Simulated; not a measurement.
B3LYP has the VWN-RPA correlation part, as in Gaussian. 

# GaSi28H36 (central Si replaced) (charge 0, multiplicity 2)

Method: the program with B3LYP-D3(BJ)/def2-SVP // PBE-D3(BJ)/def2-SVP.

```yaml
highest_occupied_spin_orbital: -6.37 eV
dipole_moment: 0.83 D
total_energy: -10050.6949 Ha
cost: around 50 core-minutes (rough)
```

```xyz
65

Ga    -0.2016    -0.0005     0.0002
Si    -1.4670    -1.4365     1.4281
Si    -1.4663     1.4370    -1.4271
Si     1.4828    -1.2883    -1.2806
Si     1.4838     1.2860     1.2814
Si    -2.8271    -2.7533     0.0253
Si    -2.8231     0.0327    -2.7460
Si    -2.8227    -0.0315     2.7474
Si    -2.8251     2.7546    -0.0238
Si    -0.0073    -2.6046    -2.6028
Si    -0.0387    -2.7597     2.7538
Si    -0.0366     2.7589    -2.7528
Si    -0.0050     2.6035     2.6036
Si     2.7771    -2.7312     0.0549
Si     2.7752     0.0502    -2.7225
Si     2.7753    -0.0536     2.7230
Si     2.7794     2.7276    -0.0542
Si    -4.1350    -1.4606    -1.4630
Si    -4.1335     1.4641     1.4661
Si    -1.4708    -4.0319    -1.4194
Si    -1.4686    -1.4130    -4.0255
Si    -1.4659     1.4121     4.0269
Si    -1.4674     4.0321     1.4205
Si     1.4667    -4.0757     1.4917
Si     1.4679    -1.4950     4.0661
Si     1.4677     1.4916    -4.0653
Si     1.4701     4.0734    -1.4908
Si     4.1765    -1.5047     1.5027
Si     4.1775     1.5012    -1.5033
H     -3.7371    -3.6691     0.8122
H     -3.7322     0.8189    -3.6635
H     -3.7321    -0.8173     3.6650
H     -3.7346     3.6712    -0.8104
H      0.9209    -3.4506    -3.4531
H     -0.8139    -3.6764     3.6736
H     -0.8108     3.6763    -3.6727
H      0.9243     3.4486     3.4536
H      3.6105    -3.6101    -0.8512
H      3.6075    -0.8537    -3.6050
H      3.6083     0.8498     3.6053
H      3.6137     3.6057     0.8521
H     -4.7574    -2.4306    -2.4414
H     -5.2580    -0.7546    -0.7528
H     -5.2595     0.7608     0.7580
H     -4.7519     2.4358     2.4455
H     -2.3584    -4.6562    -2.4716
H     -0.7448    -5.1431    -0.7128
H     -2.3604    -2.4608    -4.6511
H     -0.7411    -0.7075    -5.1364
H     -2.3561     2.4600     4.6547
H     -0.7375     0.7049     5.1361
H     -2.3541     4.6574     2.4727
H     -0.7401     5.1424     0.7137
H      0.7907    -5.1890     0.7391
H      2.4256    -4.7082     2.4745
H      0.7941    -0.7477     5.1841
H      2.4316    -2.4769     4.6927
H      0.7916     0.7438    -5.1815
H      2.4314     2.4720    -4.6943
H      0.7952     5.1874    -0.7384
H      2.4297     4.7048    -2.4737
H      4.8321    -2.4638     2.4674
H      5.2589    -0.7679     0.7613
H      5.2612     0.7646    -0.7635
H      4.8314     2.4607    -2.4687
```
Charge 0, spin multiplicity 2.
